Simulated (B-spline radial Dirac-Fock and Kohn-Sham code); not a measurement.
Auger decay of the 1s hole in Db⁷⁺

System: dubnium as Db⁷⁺, [Rn] 5f12 (tabulated as the ground configuration, which this calculation does not bear out).

Calculated with a B-spline atomic structure program, using a relativistic independent-particle model: LDA orbitals of the hole state, radiative multipoles to third order, Auger rates from the Coulomb interaction with a continuum orbital, Dirac-Fock energies. Kinetic energies are configuration averages from the vacuum level; the two-hole energies are estimated from single-hole states. The rates lack the Breit term, which in heavy atoms raises K-L1L1 and K-L1L2.

| transition | kinetic energy (eV) | width (meV) | share (%) |
| --- | --- | --- | --- |
| K-L1L1 | 96432.3 | 326 | 11.9 |
| K-L1L2 | 97448.2 | 584 | 21.3 |
| K-L1L3 | 104996.0 | 195 | 7.1 |
| K-L2L3 | 105935.1 | 399 | 14.5 |
| K-L3L3 | 113464.7 | 101 | 3.7 |
| K-L1M1 | 120111.5 | 137 | 5.0 |
| K-L1M2 | 120553.9 | 140 | 5.1 |
| K-L2M1 | 121112.3 | 97.8 | 3.6 |
| K-L2M3 | 123389.4 | 89.5 | 3.3 |
| K-L3M2 | 129050.6 | 71.3 | 2.6 |

The listed channels hold 78 % of the non-radiative rate. Summed by principal shells, of 2.74 eV in all: KLL 59.4 %, KLM 25.9 %, KLN 7.2 %, KMM 2.7 %, KLO 2.0 %, KMN 1.5 %.
